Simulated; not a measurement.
Ba VII, configuration [Kr] 4d(3/2: 4, 5/2: 5) 5s2 5p(1/2: 2, 3/2: 1) (not the ground configuration).

Method: Dirac Kohn-Sham, PBE, spin-unpolarised, spherical densities, finite nucleus; Fermi nuclear charge, rms radius 4.8378 fm; computed with a radial shooting solver on a logarithmic mesh with Libxc functionals.

Energy parts (eV):
total: -221161.61
kinetic: 236110.90
electron-nucleus: -533889.22
Hartree: 81931.81
exchange-correlation: -5315.09

Orbitals (lengths in bohr, moments of r in powers of bohr):
\begin{tabular}{lrrrr}
orbital & occ. & eigenvalue (eV) & <r> & small-component weight \\ \hline
1s1/2 & 2 & -37310.61 & 0.02558 & 4.28e-02 \\
2s1/2 & 2 & -5966.301 & 0.1093 & 9.24e-03 \\
2p1/2 & 2 & -5625.239 & 0.09193 & 9.27e-03 \\
2p3/2 & 4 & -5243.486 & 0.09792 & 8.75e-03 \\
3s1/2 & 2 & -1324.649 & 0.2915 & 2.80e-03 \\
3p1/2 & 2 & -1181.511 & 0.2814 & 2.74e-03 \\
3p3/2 & 4 & -1107.636 & 0.2933 & 2.59e-03 \\
3d3/2 & 4 & -856.6097 & 0.2642 & 2.47e-03 \\
3d5/2 & 6 & -840.8515 & 0.2679 & 2.43e-03 \\
4s1/2 & 2 & -323.0373 & 0.6693 & 8.54e-04 \\
4p1/2 & 2 & -270.6703 & 0.6905 & 7.92e-04 \\
4p3/2 & 4 & -254.9440 & 0.7165 & 7.48e-04 \\
4d3/2 & 4 & -168.9914 & 0.7762 & 6.15e-04 \\
4d5/2 & 5 & -166.2475 & 0.7852 & 6.04e-04 \\
5s1/2 & 2 & -99.6511 & 1.493 & 2.26e-04 \\
5p1/2 & 2 & -83.7036 & 1.615 & 1.95e-04 \\
5p3/2 & 1 & -80.6578 & 1.667 & 1.86e-04 \\
\end{tabular}

The highest occupied level is 5p3/2 at -80.658 eV. The electron density at the nucleus is 3.229e+05 e/bohr^3. Summed over all electrons, <r^2> = 26.39 bohr^2, which gives a Langevin (diamagnetic) susceptibility term of -20.9 x 10^-6 cm^3/mol. The density falls to 0.001 e/bohr^3 at r = 3.09 bohr.

The run behind this took 0.09 s on one thread (processor not recorded).
